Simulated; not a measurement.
Hs+, configuration [Rn] 5f14 6d5 7s2. Calculated with a radial shooting solver on a logarithmic mesh with Libxc functionals: scalar-relativistic Kohn-Sham, PBE, spin-unpolarised, spherical densities, point nucleus.

Unscreened Slater integrals over Kohn-Sham orbitals (hartree).

| integral | value |
|---|---|
| F0(6d,6d) | 0.46296 |
| F2(6d,6d) | 0.24336 |
| F4(6d,6d) | 0.16148 |
| F0(6d,7s) | 0.38728 |
| G2(6d,7s) | 0.14454 |
| F0(6d,5f) | 0.58528 |
| F2(6d,5f) | 0.16827 |
| F4(6d,5f) | 0.082961 |
| G1(6d,5f) | 0.062133 |
| G3(6d,5f) | 0.053523 |
| G5(6d,5f) | 0.042477 |
| F0(6d,6p) | 0.54221 |
| F2(6d,6p) | 0.25772 |
| G1(6d,6p) | 0.28302 |
| G3(6d,6p) | 0.17750 |
| F0(7s,7s) | 0.34774 |
| F0(7s,5f) | 0.44324 |
| G3(7s,5f) | 0.019575 |
| F0(7s,6p) | 0.42269 |
| G1(7s,6p) | 0.048692 |
| F0(5f,5f) | 1.1289 |
| F2(5f,5f) | 0.57209 |
| F4(5f,5f) | 0.37956 |
| F6(5f,5f) | 0.28126 |
| F0(5f,6p) | 0.81557 |
| F2(5f,6p) | 0.33379 |
| G2(5f,6p) | 0.17309 |
| G4(5f,6p) | 0.13521 |
| F0(6p,6p) | 0.69775 |
| F2(6p,6p) | 0.38225 |

Derived for the open shells (J is the average intra-shell exchange parameter used in DFT+U). 6d: Racah B = F2/49 - 5 F4/441 = 0.003136 hartree, C = 35 F4/441 = 0.01282 hartree, C/B = 4.09, F4/F2 = 0.664, J = (F2 + F4)/14 = 0.02892 hartree.

Cost: the run behind this needed 0.33 s on one thread (processor not recorded).
